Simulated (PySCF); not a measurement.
Working out the ionisation energy of At

At [Xe] 4f14 5d10 6s2 6p5 (2P) → At⁺ [Xe] 4f14 5d10 6s2 6p4 (3P). Computed with PySCF 2.14 in def2-TZVP with the def2 core potential (60 electrons) (6s5p3d2f, 50 functions), with scalar relativity through the core potential. Frozen: 5s2 5p6 5d10. Energies in hartree (1 hartree = 27.21139 eV):

```
            part   At (lower)  At⁺ (upper)
             UHF  -261.360359  -261.030459
CCSD correlation    -0.116183    -0.090115
             (T)    -0.003287    -0.002151
```

Q: What does Hartree-Fock give?

A: (-261.030459) − (-261.360359) = 0.329900 hartree = 8.977 eV.

Q: What do CCSD and CCSD(T) give?

A: The CCSD correlation energies differ by 0.026068 hartree = 0.709 eV and the triples by 0.001136 hartree = 0.031 eV, so CCSD gives 9.686 eV and CCSD(T) 9.717 eV.

Reference: 9.318 eV (measured; NIST Atomic Spectra Database, ionization energies), between the lowest levels; spin-orbit coupling is absent from the calculation.

What remains against the reference includes basis incompleteness, the frozen core and higher excitations.

Of two of the runs behind this (PySCF), the shorter took 1.1 s of wall time and the longer 1.3 s, on one thread of Arm Neoverse V1. The hosts were shared with other jobs. Work shared with other runs, such as the integrals, isn't counted.
